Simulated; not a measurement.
Reactions of C3H3ClMgO2, SMILES `[Cl][Mg-]1[O]C=CC=[O+]1`.

Calculated with an electronic-structure code (gas phase, PBE0-D4/def2-TZVP geometries, no zero-point term in ΔE). CBS: MP2 limit from def2 TZ/QZ plus the TZ coupled-cluster correction, frozen cores. This one scheme is used for every species, atoms too. For atomizations the MP2-based limit and the directly extrapolated one differ by several kJ/mol either way, and by 10 to 25 for some Ge, Se and Sn compounds, so smaller differences from it don't rank the levels. Double bonds are as drawn, so ΔE can hold a change between cis and trans. DFT in def2-TZVPP. Open shells (•) are unrestricted, without spin–orbit coupling. Spin–orbit coupling would lower the free atoms: a little for C, Cl, O. def2 core potentials past Kr. For Mg, Sn outer-core shells are correlated without core-valence functions, so the limit isn't a true one: a few kJ/mol of doubt a bond, and 10 to 20 or more in all where bonds break to atoms. One conformer a species, not always the lowest.

```tsv
reaction	CCSD(T)/CBS(def2) (kJ/mol)
`[Cl][Mg-]1[O]C=CC=[O+]1` + H–F → `[F][Mg-]1[O]C=CC=[O+]1` + HCl	23
`[Cl][Mg-]1[O]C=CC=[O+]1` → 3 C• + Cl• + 3 H• + Mg (atom) + 2 O•	4344
`[Cl][Mg-]1[O]C=CC=[O+]1` + H₂ → `[MgH][Cl]` + `O=C/C=C\O`	250
`[Cl][Mg-]1[O]C=CC=[O+]1` + H₂S → `[SH][Mg][Cl]` + `O=C/C=C\O`	138
`[Cl][Mg-]1[O]C=CC=[O+]1` + `CC` → `C[CH2][Mg][Cl]` + `O=C/C=C\O`	296
`[Cl][Mg-]1[O]C=CC=[O+]1` + H₂O → `[OH][Mg-]1[O]C=CC=[O+]1` + HCl	?
`[Cl][Mg-]1[O]C=CC=[O+]1` + `C[CH](C)[Mg][F]` → `C[CH](C)[Mg][Cl]` + `[F][Mg-]1[O]C=CC=[O+]1`	-1
`[Cl][Mg-]1[O]C=CC=[O+]1` + CH₃OH → `C[O][Mg][Cl]` + `O=C/C=C\O`	150
`[Cl][Mg-]1[O]C=CC=[O+]1` + `[OH][Sn][F]` → `[F][Sn-]1[O]C=CC=[O+]1` + `[OH][Mg][Cl]`	?
`[Cl][Mg-]1[O]C=CC=[O+]1` + HCl → `[Cl][Mg][Cl]` + `O=C/C=C\O`	?
```

(1) Fill in the missing values. (An estimate is asked.)

Largest T1 diagnostic: 0.019, for `[F][Sn-]1[O]C=CC=[O+]1`.

## Answers

(1) The calculation gave: `[Cl][Mg-]1[O]C=CC=[O+]1` + H₂O → `[OH][Mg-]1[O]C=CC=[O+]1` + HCl: +88.0 kJ/mol; `[Cl][Mg-]1[O]C=CC=[O+]1` + `[OH][Sn][F]` → `[F][Sn-]1[O]C=CC=[O+]1` + `[OH][Mg][Cl]`: +59.5 kJ/mol; `[Cl][Mg-]1[O]C=CC=[O+]1` + HCl → `[Cl][Mg][Cl]` + `O=C/C=C\O`: +72.8 kJ/mol.

Wall-clock times of runs on species here (2 to 12 atoms): PBE0-D4/def2-TZVPP single point (21 runs), 0.05 to 6 s each; PBE0-D4/def2-TZVP relaxation (21 runs), 0.15 to 52 s each; CCSD(T)/def2-TZVPP single point (20 runs), 0.1 s to 9.9 min each; PBE0-D4/def2-TZVP vibrational analysis (21 runs), 0.15 s to 4.7 min each. They ran on 2 to 4 threads of various Arm Neoverse and Intel Xeon processors (where recorded). Some hosts were shared with other jobs. The program was a development build.
